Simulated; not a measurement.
`[OH][GaH][CH2]S` + NH₃ → `N[CH2][GaH][OH]` + H₂S  (substitution at a C–S bond)

Computed with an electronic-structure code on PBE0-D4/def2-TZVP structures; ΔE is electronic, products minus reactants. CBS: MP2 limit from def2 TZ/QZ plus the TZ coupled-cluster correction, frozen cores. This one scheme is used for every species. For Ga outer-core shells are correlated without core-valence functions, which leaves a few kJ/mol of doubt a bond. Scalar relativity is left out up to krypton. Each species was taken in one conformer, which may not be the lowest.

| level | ΔE (kcal/mol) |
| --- | --- |
| SCS-MP2/def2-TZVPP | 12.5 |
| CCSD/def2-TZVPP | 11.5 |

(1) What does CCSD(T)/CBS give? (An estimate is asked.)

Largest T1 diagnostic among the species: 0.014.

Answers

(1) The calculation gave: +12.9 kcal/mol. The listed levels differ from it by -0.4, -1.4 kcal/mol.

The D4 term adds +1.1 kcal/mol with B3LYP and +0.5 kcal/mol with PBE0; it sums over pairs of atoms, weighted by their polarisabilities, and B3LYP, whose exchange is more repulsive, gets the larger term. In def2-TZVPP, CCSD(T) changes the Hartree–Fock value by +1.9 kcal/mol (the triples alone add +0.5 kcal/mol) and MP2 changes it by +3.4 kcal/mol.

CCSD(T)/CBS has its own doubt, a few kJ/mol and more with outer-core shells, so smaller differences from it don't rank the levels.

B3LYP here is the variant with VWN-RPA as its local correlation; programs differ in this.

Wall times of runs on species here (3 to 10 atoms): PBE0-D4/def2-TZVPP single point (4 runs), 0.25 to 3.3 s each; PBE0-D4/def2-TZVP vibrational analysis (3 runs), 2.9 s to 2.1 min each; PBE0-D4/def2-TZVP relaxation (4 runs), 0.6 to 66 s each; CCSD(T)/def2-TZVPP single point (4 runs), 0.3 s to 2 min each. They ran on 2 to 4 threads of AMD EPYC 7R13 or Arm Neoverse V2 (where recorded). Some hosts were shared, so the times are rough. The program was a development build.
